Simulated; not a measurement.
Polarisability of neutral berkelium, [Rn] 5f9 7s2, at imaginary frequency. Method: scalar-relativistic Kohn-Sham, exchange-only LDA, spin-polarised, spherical densities, finite nucleus; open shells are filled with parallel spins first (spin-orbit coupling, left out, can overturn this in heavy ions); Fermi nuclear charge, rms radius 5.82 fm (estimated from 0.836 A^(1/3) + 0.57 fm); computed with a radial shooting solver on a logarithmic mesh with Libxc functionals. Response by self-consistent Sternheimer equations with the Hartree and adiabatic exchange-only LDA kernel, the relativistic mass of each level held fixed and spin-orbit coupling left out.

w (hartree)  alpha1(iw) (bohr^3)
0.00266                    140.1
0.0143                     138.0
0.0360                     128.6
0.0697                     107.7
0.118                      78.38
0.186                      51.05
0.280                      31.72
0.413                      19.83
0.605                      12.76
0.892                      8.303
1.35                       5.225
2.12                       3.005
3.59                       1.478
6.94                      0.5505
17.5                      0.1210

Static values: alpha1 = 140.1 bohr^3 (20.77 angstrom^3; uncoupled 283.4). C6 = 2096, triple-dipole C9 = 204800 atomic units. One-pole (London) frequency 4 C6 / (3 alpha1^2) = 0.142 hartree, against 0.029 for minus the highest occupied eigenvalue. Recommended static value: 125 bohr^3 (Schwerdtfeger and Nagle, 2023 table).

Timing: the calculation behind this took 2.8 s of wall time on one thread (processor not recorded).
